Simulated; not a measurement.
C2H7AlClN, 12 atoms. Charge 0, multiplicity 1. The bonds changed during the relaxation, so this is another structure than the one it started from. All runs use 4 threads of an Arm Neoverse V2 on a shared host. Correlated methods freeze the cores.

Question: Give the basis size and wall time and peak host memory of each of these runs. RKS PBE0-D4/def2-TZVP relaxation (10 steps); RKS PBE0-D4/def2-TZVP frequencies; RKS PBE-QIDH (frozen core)/def2-TZVPP energy; RHF-CCSD(T)/def2-SVP energy; RKS r2SCAN0-D4/def2-TZVPP energy; direct RPA on PBE orbitals/def2-TZVPP energy; RKS PBE0-D4/def2-SVP energy; RKS PBE0-D4/def2-QZVPP energy; RKS ωB97M-V/def2-QZVPP energy; RHF-CCSD(T)/def2-TZVPP energy; RHF-MP2/def2-QZVPP energy; RKS ωB97M-V/def2-SVP energy. (Estimate.)

Answer: the program gave: Other jobs shared the machine, so times are rough.

| level | job | functions | wall time | peak host memory (GiB) |
| --- | --- | --- | --- | --- |
| RKS PBE0-D4/def2-SVP | energy | 113 | 1 s | 0.27 |
| RKS ωB97M-V/def2-SVP | energy | 113 | 3.9 s | 0.38 |
| RHF-CCSD(T)/def2-SVP | energy | 113 | 4.4 s | 0.54 |
| RKS r2SCAN0-D4/def2-TZVPP | energy | 275 | 4.9 s | 0.79 |
| direct RPA on PBE orbitals/def2-TZVPP | energy | 275 | 5.5 s | 0.74 |
| RKS PBE-QIDH (frozen core)/def2-TZVPP | energy | 275 | 5.5 s | 0.75 |
| RKS PBE0-D4/def2-QZVPP | energy | 521 | 8 s | 2.1 |
| RKS ωB97M-V/def2-QZVPP | energy | 521 | 19 s | 2.5 |
| RHF-MP2/def2-QZVPP | energy | 521 | 22 s | 3.6 |
| RKS PBE0-D4/def2-TZVP | relaxation (10 steps) | 209 | 33 s | 0.59 |
| RKS PBE0-D4/def2-TZVP | frequencies | 209 | 2.5 min | 0.6 |
| RHF-CCSD(T)/def2-TZVPP | energy | 275 | 2.6 min | 7.2 |
